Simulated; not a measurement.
Spin polarisation of the 5f7 shell in neutral curium. Start: [Rn] 5f(up 3.5, down 3.5) 6d(up 0.5, down 0.5) 7s2; electrons of 5f are moved from spin down to spin up, other shells keep equal spins. Method: scalar-relativistic Kohn-Sham, r2SCAN, spin-polarised, spherical densities, finite nucleus; meta-GGA in the generalised Kohn-Sham scheme; Fermi nuclear charge, rms radius of each element as measured or else 0.836 A^(1/3) + 0.57 fm; computed with a radial shooting solver on a logarithmic mesh with Libxc functionals.

moment (Bohr magnetons)	E - E(0) (eV)	e(5f up) (eV)	e(5f down) (eV)	6d down minus up (eV)
0	0.000	-6.784	-6.784	0.000
1	-0.193	-7.158	-6.386	0.134
2	-0.773	-7.507	-5.961	0.268
3	-1.740	-7.831	-5.509	0.405
4	-3.096	-8.131	-5.028	0.545
5	-4.845	-8.405	-4.516	0.690
6	-6.989	-8.652	-3.970	0.840
7	-9.531	-8.869	-3.387	0.998

At moment 7 the spin-polarisation energy is -9.531 eV and the 5f exchange splitting 5.482 eV, that is 0.783 eV per Bohr magneton; E = -I m^2/4 would give I = 0.778 eV.

Time and hardware: 8 timed runs behind this took 0.41 to 0.44 s of wall time each (median 0.43 s), on one thread (processor not recorded).
